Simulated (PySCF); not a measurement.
C3H10Si3, SMILES C=C1[SiH2][SiH2][C@H]1[SiH3]. Heavy atoms are numbered as in [CH2:1]=[C:2]1[SiH2:3][SiH2:4][C@H:5]1[SiH3:6]. Hydrogens are named by the atom that carries them.

Geometry: B3LYP-D3(BJ)/def2-SVP. The structure was generated by enumeration; whether it is a known compound was not checked.

The numbers are results of PBE/def2-TZVP run with PySCF, not measurements.

ESP charges are fitted to the potential on shells at 1.4 to 2.0 van der Waals radii. Atomic charges (e), one atom of each kind:

```tsv
atom	meta-Löwdin	Mulliken	ESP fit	IAO	Löwdin
C1 (CH2)	-0.27	-0.30	-0.58	-0.32	-0.20
C2	-0.17	0.03	(withheld)	-0.23	-0.30
Si3 (SiH2)	0.30	0.05	0.09	0.40	0.23
Si4 (SiH2)	0.32	0.08	(withheld)	0.41	0.21
C5 (CH)	-0.50	-0.21	(withheld)	-0.63	-0.42
Si6 (SiH3)	0.43	0.11	0.10	0.57	0.24
H on C1	0.12	0.11	0.20	0.15	0.12
H on Si3	-0.06	-0.01	(withheld)	-0.08	-0.02
H on Si4	-0.07	-0.01	-0.01	-0.09	-0.02
H on C5	0.14	0.11	(withheld)	0.16	0.16
H on Si6	-0.08	-0.02	-0.03	-0.10	-0.03
```

### Question
What belongs in the gaps? (Estimate from the structure and the level; the computed values follow.)

### Answer

- C2, ESP fit: 0.14
- Si4 (SiH2), ESP fit: 0.01
- C5 (CH), ESP fit: -0.11
- H on Si3, ESP fit: -0.03
- H on C5, ESP fit: 0.12

Computed Mayer and Wiberg (Löwdin basis) orders of the bonds:
```tsv
bond	Mayer	Wiberg
C1–C2	1.81	2.08
C2–Si3	0.96	1.03
Si3–Si4	0.97	1.05
C2–C5	0.94	1.16
Si4–C5	0.97	1.04
C5–Si6	0.97	1.11
```
